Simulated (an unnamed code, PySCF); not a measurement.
Al(Me)(OH)2(PH3) (CH8AlO2P), SMILES P.[CH3][Al]([OH])[OH] (of its parts, which are bonded in the computed structure), neutral, multiplicity 1. Atoms are numbered in the order given.

```xyz
13

Al     0.0494     0.3802     0.6250
C      1.9898     0.4170     0.8314
H      2.4378    -0.5900     0.8959
H      2.2961     0.9599     1.7433
H      2.4674     0.9358    -0.0180
O     -1.0062    -0.5134     1.6570
H     -0.7113    -1.0612     2.3884
O     -0.7071     1.7240    -0.1662
H     -1.6290     1.9315     0.0145
P     -0.2350    -0.7973    -1.6850
H      0.1047    -2.0724    -2.2227
H      0.2920    -0.0060    -2.7375
H     -1.5918    -0.7791    -2.0986
```

Coordinates come from a r2SCAN-D4/def2-SVP optimisation. The structure was generated by enumeration; whether it is a known compound was not checked. Other conformers were not sampled.

Two levels are set side by side: PBE-D3(BJ)/def2-SVP (unnamed code) and r2SCAN-D4/def2-SVP (unnamed code). Each level has its own optimised geometry; the coordinates shown are those of the second. Frequencies come from the Hessian of PySCF at each geometry. Differences are taken from unrounded values.

```json
[
 {"quantity": "mean bond length (Å)", "r2SCAN-D4": "1.460"},
 {"quantity": "bond Al1–C2 (Å)", "r2SCAN-D4": "1.952"},
 {"quantity": "bond Al1–O6 (Å)", "r2SCAN-D4": "1.726"},
 {"quantity": "bond Al1–O8 (Å)", "r2SCAN-D4": "1.733"},
 {"quantity": "bond Al1–P10 (Å)", "r2SCAN-D4": "2.608"},
 {"quantity": "bond C2–H3 (Å)", "r2SCAN-D4": "1.104"},
 {"quantity": "bond C2–H4 (Å)", "r2SCAN-D4": "1.105"},
 {"quantity": "bond C2–H5 (Å)", "r2SCAN-D4": "1.104"},
 {"quantity": "bond O6–H7 (Å)", "r2SCAN-D4": "0.960"},
 {"quantity": "bond O8–H9 (Å)", "r2SCAN-D4": "0.962"},
 {"quantity": "bond P10–H11 (Å)", "r2SCAN-D4": "1.425"},
 {"quantity": "bond P10–H12 (Å)", "r2SCAN-D4": "1.418"},
 {"quantity": "bond P10–H13 (Å)", "r2SCAN-D4": "1.419"},
 {"quantity": "highest harmonic wavenumber (cm⁻¹)", "r2SCAN-D4": "3942"},
 {"quantity": "mean harmonic wavenumber (cm⁻¹)", "r2SCAN-D4": "1179"},
 {"quantity": "zero-point energy (kcal/mol)", "r2SCAN-D4": "55.63"}
]
```

What does PBE-D3(BJ) give, and how far is it from r2SCAN-D4? (The exact figures need the calculation; the answer reports its results.)


| quantity | PBE-D3(BJ) | PBE-D3(BJ) minus r2SCAN-D4 |
|---|---|---|
| mean bond length (Å) | 1.469 | 0.010 |
| bond Al1–C2 (Å) | 1.960 | 0.009 |
| bond Al1–O6 (Å) | 1.740 | 0.015 |
| bond Al1–O8 (Å) | 1.749 | 0.015 |
| bond Al1–P10 (Å) | 2.615 | 0.007 |
| bond C2–H3 (Å) | 1.111 | 0.007 |
| bond C2–H4 (Å) | 1.111 | 0.007 |
| bond C2–H5 (Å) | 1.110 | 0.007 |
| bond O6–H7 (Å) | 0.969 | 0.009 |
| bond O8–H9 (Å) | 0.971 | 0.009 |
| bond P10–H11 (Å) | 1.438 | 0.013 |
| bond P10–H12 (Å) | 1.429 | 0.011 |
| bond P10–H13 (Å) | 1.429 | 0.011 |
| highest harmonic wavenumber (cm⁻¹) | 3816 | -126 |
| mean harmonic wavenumber (cm⁻¹) | 1152 | -27 |
| zero-point energy (kcal/mol) | 54.34 | -1.29 |
